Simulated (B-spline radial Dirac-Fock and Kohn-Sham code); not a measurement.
Hs⁵⁺: photoemission with 1680 eV photons

System: hassium as Hs⁵⁺ in the configuration [Rn] 5f14 6d3 (predicted ground configuration).

Input file task.json (cfg lists n, l and occupation; rrms is the nuclear radius in fm):

```json
{"items": [{
  "Z": 108,
  "q": 5,
  "cfg": [[1, 0, 2], [2, 0, 2], [2, 1, 6], [3, 0, 2], [3, 1, 6], [3, 2, 10], [4, 0, 2], [4, 1, 6], [4, 2, 10], [4, 3, 14], [5, 0, 2], [5, 1, 6], [5, 2, 10], [5, 3, 14], [6, 0, 2], [6, 1, 6], [6, 2, 3]],
  "A": 269,
  "rrms": 5.9666,
  "do": ["binding", "quiet", "photo"],
  "hv": [54.3, 158.0, 200, 280.0, 600, 787.0, 1253.6, 1680.0, 2270.0, 2690.0, 6000, 8047.8, 9251.7, 12000, 27200.0, 59318.2]
}]}
```

Command: `python xray_run.py task.json out`

Model: Dirac-Hartree-Slater photoionisation with all multipoles and Dirac-Fock thresholds. Program: a B-spline atomic structure program. The asymmetry parameter β is from the dipole term alone. Kinetic energies are from the vacuum level. Open shells are spread statistically over j, without multiplet splitting.

The last column is dσ/dΩ = σ/(4π) · [1 − (β/2) P₂(cos θ)] at θ = 90° from the beam of unpolarised light.

```tsv
subshell	electrons	binding (eV)	kinetic (eV)	σ (kb)	β	dσ/dΩ (kb/sr)
4d3/2	4	1508.1	171.9	160	-0.22	12.1
4d5/2	6	1408.2	271.8	264	0.23	22.2
4f5/2	6	931.1	748.9	497	0.67	46.1
4f7/2	8	903.0	777.0	?	?	?
5s	2	729.0	951.0	10.3	0.72	0.967
5p1/2	2	626.0	1054.0	6.73	0.51	0.605
5p3/2	4	463.9	1216.1	41.2	0.86	3.99
5d3/2	4	312.6	1367.4	46.3	0.71	4.33
5d5/2	6	288.8	1391.2	70.3	1.18	7.25
5f5/2	6	111.2	1568.8	62.3	1.03	6.24
5f7/2	8	106.8	1573.2	78.5	1.06	7.90
6s	2	174.9	1505.1	2.75	0.92	0.269
6p1/2	2	137.6	1542.4	1.74	0.84	0.167
6p3/2	4	104.4	1575.6	8.16	1.00	0.812
6d3/2	1.2	63.18	1616.8	1.91	0.83	0.183
6d5/2	1.8	60.72	1619.3	2.83	1.27	0.297
```

Q: What are σ and β for 4f7/2?

A: σ = 634 kb, the largest of all subshells and 34 % of the total, and β = 0.72, which gives dσ/dΩ = 59.6 kb/sr.

Values without a named source are computed, but for edge energies of neutral atoms, which are taken from tables.
